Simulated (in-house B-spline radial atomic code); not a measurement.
# Cm⁷⁴⁺: [Ar] 3d4

All numbers are computed (Dirac-Hartree-Fock, average of configuration; Fermi nucleus of rms radius 5.81532 fm) with a B-spline radial code for spherical atoms, not measured.

Effective charges: Z_r = [3n² - l(l+1)]/(2<r>) from the radius, Z_e = n√(-2ε) from the energy, and Slater's rules. Values are occupation-weighted means over j. An effective charge above Z reflects the relativistic contraction of the inner shells.

```csv
shell,electrons,ε (eV),<r> (bohr),Z_r,Z_e,Slater
1s,2,-135230,0.0128,117.15,99.70,95.70
2s,2,-30576,0.05257,114.13,94.81,91.85
2p,6,-26549,0.04936,101.30,88.35,91.85
3s,2,-11665,0.1324,101.96,87.84,84.75
3p,6,-10489,0.1346,92.86,83.30,84.75
3d,4,-9491.7,0.1224,85.80,79.24,76.95
```

The least bound orbital is 3d5/2 at -9390 eV, while the most diffuse is 3p3/2 (<r> = 0.1401 bohr against 0.1243 bohr): energy order and size order differ.

Spin-orbit splittings of the orbital energies (j = l + 1/2 above j = l - 1/2 when positive): 2p 4801 eV, 3p 1241 eV, 3d 253.9 eV.

For the 1s electron the small component carries 14.1 % of the norm, the zero-frequency Breit interaction raises the level by 586.5 eV, self-energy by 417.4 eV, and vacuum polarisation lowers it by 111 eV.

The density falls to 0.001 bohr⁻³ at 0.4606 bohr; Σ<r²> = 0.26191 bohr² gives, by the non-relativistic formula and without the paramagnetism of open shells, a Langevin diamagnetic susceptibility of -0.2074×10⁻⁶ cm³/mol.

Time and hardware: a run of the calculation behind this took 0.64 s (wall time) on one thread (processor not recorded).
